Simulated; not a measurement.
Calculated with an electronic-structure code (gas phase, PBE0-D4/def2-TZVP geometries, no zero-point term in ΔE). CCSD(T)/CBS adds triple-zeta CCSD(T) − MP2 to the extrapolated MP2 energy (def2 sets, frozen cores). This one scheme is used for every species. Functionals use def2-TZVPP. B3LYP here is the variant with VWN-RPA as its local correlation; programs differ in this. Each species was taken in one conformer, which may not be the lowest.

Reaction (formal exchange of groups at the Si–N bond): `C=C[Si](N)(O)O` + SiH₄ → `C=C[Si](O)(O)[SiH3]` + NH₃

```csv
level,ΔE (kJ/mol),difference from CCSD(T)/CBS
PBE-D4,57.9,-20.6
r2SCAN-D4,74.9,-3.6
PBE0-D4,66.4,-12.1
B3LYP-D4,76.3,-2.2
ωB97X-V,77.5,-1.0
ωB97M-V,84.3,5.8
B2PLYP,82.1,3.6
PBE,59.3,-19.2
r2SCAN,75.4,-3.1
PBE0,67.9,-10.6
B3LYP,78.5,0.0
HF/def2-TZVPP,99.3,20.8
MP2/def2-TZVPP,85.6,7.1
SCS-MP2/def2-TZVPP,87.5,9.0
CCSD/def2-TZVPP,83.8,5.3
CCSD(T)/def2-TZVPP,80.7,2.2
HF/def2-QZVPP,99.9,21.4
MP2/def2-QZVPP,84.6,6.1
SCS-MP2/def2-QZVPP,86.5,8.0
HF/CBS(def2),100.0,21.5
MP2/CBS(def2),83.4,4.9
CCSD/CBS(def2),81.5,3.0
CCSD(T)/CBS,78.5,0
```

Largest T1 diagnostic among the species: 0.013.

In def2-TZVPP, CCSD(T) changes the Hartree–Fock value by −18.6 kJ/mol (the triples alone add −3.1 kJ/mol) and MP2 changes it by −13.6 kJ/mol. From PBE to PBE0 (25 % exact exchange), in def2-TZVPP and without D4, ΔE moves by +8.7 kJ/mol.

CCSD(T)/CBS has its own doubt, a few kJ/mol and more with outer-core shells, so smaller differences from it don't rank the levels.

Wall times of runs on species here (4 to 14 atoms): PBE0-D4/def2-TZVPP single point (4 runs), 0.45 to 4.2 s each on 2 threads, plus one NVIDIA H100 GPU for 2 of the runs; PBE0-D4/def2-TZVP relaxation (4 runs), 2 to 65 s each on 2 threads, plus one NVIDIA H100 GPU for 2 of the runs. The processor was AMD EPYC 7R13 (where recorded). Some hosts and some GPUs were shared with other jobs. The program was a development build.
